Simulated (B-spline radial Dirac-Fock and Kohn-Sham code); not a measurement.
Calculated with an atomic code on a B-spline grid, using relaxed Dirac-Fock hole states (ΔSCF) with Breit and QED corrections and a finite nucleus. Free atoms and ions in their tabulated ground configurations, energies from the vacuum level.

Task: Order these levels by binding energy, lowest first.
A. Lr²⁺ 4f5/2
B. Gd 3p3/2
C. La⁴⁺ 3s
D. Pd³⁺ 3s
E. Es⁷⁺ 4f7/2
F. Fe⁵⁺ 2s

Result: E (671.0 eV), A (702.6 eV), D (725.1 eV), F (959.2 eV), C (1422.2 eV), B (1560.3 eV).
